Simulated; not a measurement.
Reactions of ClGeH2I, SMILES `[Cl][GeH2][I]`.

Program: an electronic-structure code. Geometries: PBE0-D4/def2-TZVP. ΔE: electronic, gas phase. CCSD(T)/CBS is the MP2 limit (def2-TZVPP, def2-QZVPP) plus CCSD(T) − MP2 in def2-TZVPP, frozen cores. This one scheme is used for every species. def2 core potentials past Kr. For Ge, Hf, I, In outer-core shells are correlated without core-valence functions, which leaves a few kJ/mol of doubt a bond. Scalar relativity is left out up to krypton. One conformer a species, not always the lowest.

```
                                                                                 reaction  CCSD/CBS(def2) (kcal/mol)  HF/CBS(def2) (kcal/mol)  CCSD(T)/CBS(def2) (kcal/mol)
                                `[Cl][GeH2][I]` + `C=C(C)I` → `[I][GeH2][I]` + `C=C(C)Cl`                       -0.7                     -1.5                          -0.4
       `[Cl][GeH2][I]` + `[SiH3]B[SiH2][SiH3]` → `[SiH3][BH][GeH2][Cl]` + `[SiH3][SiH2]I`                       -3.3                     -3.4                          -2.8
                    `[Cl][GeH2][I]` + `CO[Si](F)(F)S` → `C[O][GeH2][I]` + `F[Si](F)(S)Cl`                       16.3                     19.5                          15.7
      `[Cl][GeH2][I]` + `[CH3][InH][O][SiH3]` → `[CH3][GeH]([Cl])[I]` + `[SiH3][O][InH2]`                       -4.1                     -5.0                          -4.0
                                          `[Cl][GeH2][I]` + CH₃OH → `C[O][GeH2][Cl]` + HI                       13.3                     12.4                          13.2
`[Cl][GeH2][I]` + `[F][Hf]([Cl])([Cl])[Cl]` → `[F][GeH2][I]` + `[Cl][Hf]([Cl])([Cl])[Cl]`                        7.7                      6.7                           7.4
                                           `[Cl][GeH2][I]` + NH₃ → `[NH2][GeH2][Cl]` + HI                       15.8                     15.3                          15.9
                     `[Cl][GeH2][I]` + `CO[SiH](S)Cl` → `[SH][GeH2][Cl]` + `CO[SiH](Cl)I`                        2.3                      3.3                           2.2
  `[Cl][GeH2][I]` + `[OH][GeH]([Cl])[CH2]Cl` → `[OH][GeH2][I]` + `Cl[CH2][GeH]([Cl])[Cl]`                        1.7                      2.3                           1.5
                                    `[Cl][GeH2][I]` + `CCBO` → `[CH3][GeH2][I]` + `OBCCl`                       18.1                     21.9                          17.5
```

Largest T1 diagnostic: 0.015, for `[SiH3][O][InH2]`.

Wall-clock times of runs on species here (2 to 13 atoms): PBE0-D4/def2-TZVPP single point (30 runs), 0.35 to 13 s each on 2 to 4 threads; MP2/def2-QZVPP single point (25 runs), 3.9 to 83 s each on 2 to 4 threads, plus one NVIDIA H100 GPU for 2 of the runs; PBE0-D4/def2-TZVP relaxation (30 runs), 2 s to 8.1 min each on 2 to 4 threads, plus one NVIDIA H100 GPU for 2 of the runs; PBE0-D4/def2-TZVP vibrational analysis (27 runs), 3.6 s to 6.6 min each on 2 to 4 threads, plus one NVIDIA H100 GPU for 2 of the runs. They ran on various AMD EPYC, Arm Neoverse and Intel Xeon processors (where recorded). Some hosts and some GPUs were shared with other jobs. The program was a development build.
